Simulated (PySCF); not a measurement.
Can point charges reproduce the dipole moment of `CCc1pcpc(C#N)p1`?

Coordinates (GFN2-xTB, Å) and charges (e) from the PBE0/pcSseg-1 density (PySCF):

```csv
atom,x,y,z,Mulliken,IAO,Hirshfeld,ESP-fitted
C1,-2.536,-0.012,-0.632,-0.2620,-0.4103,-0.1154,-0.2335
C2,-1.767,-0.466,0.608,-0.1901,-0.2505,-0.0752,+0.0297
C3,-0.316,-0.053,0.498,-0.7178,-0.4360,-0.0954,+0.1190
P4,0.001,1.561,1.080,+0.5539,+0.4511,+0.1511,-0.1669
C5,1.679,1.862,0.783,-0.6914,-0.6344,-0.1670,+0.0261
P6,2.993,0.978,0.095,+0.6086,+0.4946,+0.1650,-0.1275
C7,2.294,-0.565,-0.353,-0.7271,-0.5019,-0.1140,+0.0904
C8,3.225,-1.449,-0.935,+0.1656,+0.1354,+0.0456,+0.3820
N9,3.982,-2.172,-1.409,-0.2283,-0.2364,-0.2145,-0.4571
P10,0.690,-1.265,-0.237,+0.6410,+0.4694,+0.1666,-0.1377
H11,-2.110,-0.465,-1.526,+0.1224,+0.1443,+0.0375,+0.0847
H12,-3.582,-0.301,-0.559,+0.1286,+0.1492,+0.0486,+0.0711
H13,-2.479,1.071,-0.735,+0.1215,+0.1430,+0.0360,+0.0819
H14,-2.220,-0.017,1.496,+0.1422,+0.1483,+0.0421,+0.0466
H15,-1.843,-1.553,0.697,+0.1413,+0.1472,+0.0419,+0.0473
H16,1.981,2.854,1.116,+0.1916,+0.1871,+0.0470,+0.1439
```

Q: What dipole does each set of charges give (1 e·Å = 4.803 D), and what does the density give?

A: The full density gives (-4.08, 2.72, 1.79) D, 5.22 D in size; dipole vectors point from the negative to the positive end.

```csv
scheme,μx,μy,μz,size (D),share of the full size (%),angle to the full dipole (°)
Mulliken,-4.46,2.48,1.23,5.25,101,8
IAO,-3.45,2.41,1.56,4.49,86,1
Hirshfeld,-2.90,2.19,1.55,3.95,76,4
ESP-fitted,-4.10,2.74,1.80,5.25,101,0
```

Q: Which set comes closest?

A: Length of the difference vector: ESP-fitted 0.03 D, Mulliken 0.72 D, IAO 0.74 D, Hirshfeld 1.32 D. Closest: ESP-fitted. ESP charges are fitted to the potential around the molecule, whose slowest-falling term is the dipole's. 

Q: What is left for the Hirshfeld atoms' own dipoles?

A: The shares of the density sum to the whole, so what Σ q r misses lies in dipoles about the nuclei. The atomic dipoles sum to (-4.08, 2.72, 1.79) − (-2.90, 2.19, 1.55) = (-1.18, 0.53, 0.24) D, 1.32 D in size.

Q: With the origin at the mean of the coordinates, (0.000, 0.001, -0.001) Å, which are the largest single terms, by size, of the Hirshfeld dipole along the direction of the full one?

A: N9 +4.87, P6 -1.42, C7 +1.21, P10 -1.02, C1 -0.97 D; all 16 atoms together +3.94 D. The single terms depend on the origin, their sum doesn't.

Q: Give the size of the full dipole in other units.

A: 5.22 D = 2.055 au = 1.087 e·Å = 17.42 × 10⁻³⁰ C·m.

The structure is a single GFN2-xTB conformer in the gas phase; no vibrational or solvent corrections.

Conformer computed: `[CH3:1][CH2:2][c:3]1[p:4][cH:5][p:6][c:7]([C:8]#[N:9])[p:10]1`: C1–C2–C3–P4 87°.

The PBE0/pcSseg-1 NMR shielding run behind this (16 atoms in its input) took 53 s on one thread of Intel Xeon Platinum 8488C, with a peak memory of 1 GiB. The host was shared with other jobs, which can slow a run.
